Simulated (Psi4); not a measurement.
C6H17Si2Te, charge +1, singlet, geometry from GFN2-xTB (a state made from the parent by changing its charge) (all electrons, no relativity); R2SCAN/STO-3G (Psi4).

Psi4 was given this input:
```
memory 2 GB

molecule mol {
1 1
C    -1.232530   -1.432811    0.241723
Si   -2.277983   -0.076511   -0.501244
C    -3.714511    0.592741    0.525165
C    -2.144431    0.344046   -2.339538
Te   -0.058015    0.308147    0.939835
Si    2.102075   -0.212116   -0.486476
C     3.210141    1.282870   -0.107015
C     2.725709   -1.861851    0.230392
C     1.610297   -0.336530   -2.326029
H    -1.633646   -1.996525    1.070850
H    -0.668588   -2.070003   -0.422246
H    -4.639975    0.084083    0.267881
H    -3.866426    1.655126    0.348116
H    -3.541926    0.450880    1.589691
H    -3.054351    0.045548   -2.852527
H    -1.313601   -0.165777   -2.817970
H    -2.021262    1.413293   -2.492851
H     3.369887    1.397752    0.961706
H     4.184078    1.165701   -0.571943
H     2.780270    2.209065   -0.478906
H     2.928683   -1.775318    1.295007
H     3.646981   -2.170658   -0.254791
H     2.004084   -2.663924    0.097218
H     0.938640   -1.168924   -2.516961
H     1.141138    0.575788   -2.683774
H     2.497449   -0.499757   -2.930014
}

set {
  basis sto-3g
  reference rks
  scf_type pk
}

energy('r2scan')
print_variables()
```

Output, abridged:

```
   => Loading Basis Set <=

    Name: STO-3G
    Role: ORBITAL
    Keyword: BASIS

         ---------------------------------------------------------
                                   SCF
               by Justin Turney, Rob Parrish, Andy Simmonett
                          and Daniel G. A. Smith
                              RKS Reference
         ---------------------------------------------------------

  ==> Geometry <==

    Molecular point group: c1
    Full point group: C1

    Geometry (in Angstrom), charge = 1, multiplicity = 1:

       Center              X                  Y                   Z               Mass
    ------------   -----------------  -----------------  -----------------  -----------------
         C           -1.217152124639    -1.474542054215     0.108392589887    12.000000000000
         SI          -2.262605124639    -0.118242054215    -0.634574410113    27.976926534650
         C           -3.699133124639     0.551009945785     0.391834589887    12.000000000000
         C           -2.129053124639     0.302314945785    -2.472868410113    12.000000000000
         TE          -0.042637124639     0.266415945785     0.806504589887   129.906222748000
         SI           2.117452875361    -0.253847054215    -0.619806410113    27.976926534650
         C            3.225518875361     1.241138945785    -0.240345410113    12.000000000000
         C            2.741086875361    -1.903582054215     0.097061589887    12.000000000000
         C            1.625674875361    -0.378261054215    -2.459359410113    12.000000000000
         H           -1.618268124639    -2.038256054215     0.937519589887     1.007825032230
         H           -0.653210124639    -2.111734054215    -0.555576410113     1.007825032230
         H           -4.624597124639     0.042351945785     0.134550589887     1.007825032230
         H           -3.851048124639     1.613394945785     0.214785589887     1.007825032230
         H           -3.526548124639     0.409148945785     1.456360589887     1.007825032230
         H           -3.038973124639     0.003816945785    -2.985857410113     1.007825032230
         H           -1.298223124639    -0.207508054215    -2.951300410113     1.007825032230
         H           -2.005884124639     1.371561945785    -2.626181410113     1.007825032230
         H            3.385264875361     1.356020945785     0.828375589887     1.007825032230
[...]
   @RKS iter   4: -7357.52235506692432   -1.15869e-02   5.10487e-04 DIIS/ADIIS
   @RKS iter   5: -7357.52395185760452   -1.59679e-03   1.65733e-04 DIIS/ADIIS
   @RKS iter   6: -7357.52415619528620   -2.04338e-04   2.90138e-05 DIIS
   @RKS iter   7: -7357.52416130310303   -5.10782e-06   4.97751e-06 DIIS
   @RKS iter   8: -7357.52416146982796   -1.66725e-07   1.09773e-06 DIIS
   @RKS iter   9: -7357.52416147762870   -7.80074e-09   2.63412e-07 DIIS
  Energy and wave function converged.

  ==> Post-Iterations <==

   Electrons on quadrature grid:
      Ntotal   =  131.9999103863 ; deviation = -8.961e-05

    Orbital Energies [Eh]
    ---------------------

    Doubly Occupied:

[...]
    Virtual:

[...]
    Final Occupation by Irrep:
              A
    DOCC [    66 ]
    NA   [    66 ]
    NB   [    66 ]

  @RKS Final Energy: -7357.52416147762870

   => Energetics <=

    Nuclear Repulsion Energy =           1200.8727562845856482
    One-Electron Energy =              -12517.0398375771292194
    Two-Electron Energy =                4210.6220246459797636
    DFT Exchange-Correlation Energy =    -251.9791048310647454
    Empirical Dispersion Energy =           0.0000000000000000
    VV10 Nonlocal Energy =                  0.0000000000000000
    Total Energy =                      -7357.5241614776286951

Computation Completed

Properties will be evaluated at   0.000000,   0.000000,   0.000000 [a0]

Properties computed using the SCF density matrix

 Multipole Moments:

 ------------------------------------------------------------------------------------
     Multipole            Electronic (a.u.)      Nuclear  (a.u.)        Total (a.u.)
 ------------------------------------------------------------------------------------

 L = 1.  Multiply by 2.5417464519 to convert [e a0] to [Debye]
 Dipole X            :         -4.8733831            3.8649632           -1.0084200
 Dipole Y            :          9.9607138          -10.4884037           -0.5276899
 Dipole Z            :         32.0688048          -33.5103821           -1.4415773
 Magnitude           :                                                    1.8367125

 ------------------------------------------------------------------------------------

  Variable Map:
  ----------------------------------------------------------------------------
[...]
  Array Variable Map:
  ----------------------------------------------------------------------------
[...]
[...]
```
